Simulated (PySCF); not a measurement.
Point groups of optimised structures. Method: PBE0/def2-SVPD in PySCF (dipole) on a GFN2-xTB geometry, gas phase. The symmetry is that of the one conformer found, every atom within 0.08 Å of its image; none is proved a minimum here.

(1) Point group, rotor type and polarity of `[O:1]=[C:2]([c:3]1[n:4][cH:5][nH:6][n:7]1)[C:8]([F:9])([F:10])[F:11]` with O1–C2–C3–N4 180°?

(2) What symmetry has `Fc1ncsn1`?

(3) What symmetry has `[CH2:1]=[CH:2]/[CH:3]=[N:4]\[CH3:5]` with C1–C2–C3–N4 180°, H–C5–N4–C3 -61° (nearest H)?

Results:

(1) Cs; asymmetric top; symmetry number 1; 2 operations, which sort the 13 atoms into 12 sets; dipole 6.57 D, in the ab plane, which is the mirror; A, B, C = 2392, 819.1, 683.4 MHz; heavy atoms equivalent by symmetry: F9/F10.

(2) Cs; asymmetric top; symmetry number 1; 2 operations, which sort the 7 atoms into 7 sets; dipole 2.99 D, in the ab plane, which is the mirror; A, B, C = 7859, 2774, 2050 MHz.

(3) Cs; near-prolate asymmetric top; symmetry number 1; 2 operations, which sort the 12 atoms into 11 sets; dipole 2.19 D, in the ab plane, which is the mirror; heavy atoms equivalent by symmetry: none.

Cost: 3 timed runs behind this (TDDFT PBE0/def2-SVPD; inputs of 7 to 13 atoms) took 12 to 56 s of wall time each, on one thread of Arm Neoverse V1 or Intel Xeon Platinum 8488C (where recorded). Some hosts were shared with other jobs.
